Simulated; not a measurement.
Species: Ta V. Configuration: [Kr] 4d10 4f14 5s2 5p4 5d1 5f2 (not the ground configuration).

Method: Dirac Kohn-Sham, SOGGA, spin-unpolarised, spherical densities, finite nucleus; open shells are shared between the two j in proportion to 2j + 1; Fermi nuclear charge, rms radius 5.3507 fm; computed with a radial shooting solver on a logarithmic mesh with Libxc functionals.

Energy parts (eV):
total: -424777.49
kinetic: 476614.47
electron-nucleus: -1055384.05
Hartree: 162425.03
exchange-correlation: -8432.95

Orbitals (lengths in bohr, moments of r in powers of bohr):
orbital      occ.  eigenvalue (eV)      <r^2>  small-component weight
1s1/2           2        -67291.18  0.0004791                7.55e-02
2s1/2           2        -11605.00   0.007321                1.71e-02
2p1/2           2        -11097.14   0.005234                1.72e-02
2p3/2           4        -9827.585   0.006437                1.55e-02
3s1/2           2        -2703.997    0.04789                5.60e-03
3p1/2           2        -2477.581    0.04399                5.55e-03
3p3/2           4        -2204.260    0.05061                5.08e-03
3d3/2           4        -1820.728    0.03932                4.97e-03
3d5/2           6        -1761.158    0.04114                4.84e-03
4s1/2           2        -598.6732     0.2381                1.84e-03
4p1/2           2        -505.2438     0.2460                1.75e-03
4p3/2           4        -442.3094     0.2821                1.57e-03
4d3/2           4        -288.4750     0.3095                1.38e-03
4d5/2           6        -276.9096     0.3232                1.33e-03
5s1/2           2        -130.0403      1.285                4.25e-04
5p1/2     1.33333        -101.6862      1.522                3.60e-04
5p3/2     2.66667         -91.7185      1.747                3.18e-04
4f5/2           6         -85.2506     0.4795                9.27e-04
4f7/2           8         -83.2325     0.4940                9.07e-04
5d3/2         0.4         -52.4718      2.819                2.00e-04
5d5/2         0.6         -51.2655      2.933                1.94e-04
6s1/2           0         -42.9381      6.308                1.08e-04
6p1/2           0         -35.1024      7.942                8.77e-05
6p3/2           0         -33.0695      8.827                8.04e-05
5f5/2    0.857143         -21.2722      9.993                6.22e-05
5f7/2     1.14286         -21.1916      10.10                6.21e-05

The highest occupied level is 5f7/2 at -21.192 eV. The configuration is held as typed, so some empty levels lie below it. The density falls to 0.001 e/bohr^3 at r = 4.44 bohr. The electron density at the nucleus is 1.311e+06 e/bohr^3. Summed over all electrons, <r^2> = 45.20 bohr^2, which gives a Langevin (diamagnetic) susceptibility term of -35.8 x 10^-6 cm^3/mol.

Timing: the calculation behind this needed 0.21 s of wall time on one thread (processor not recorded).
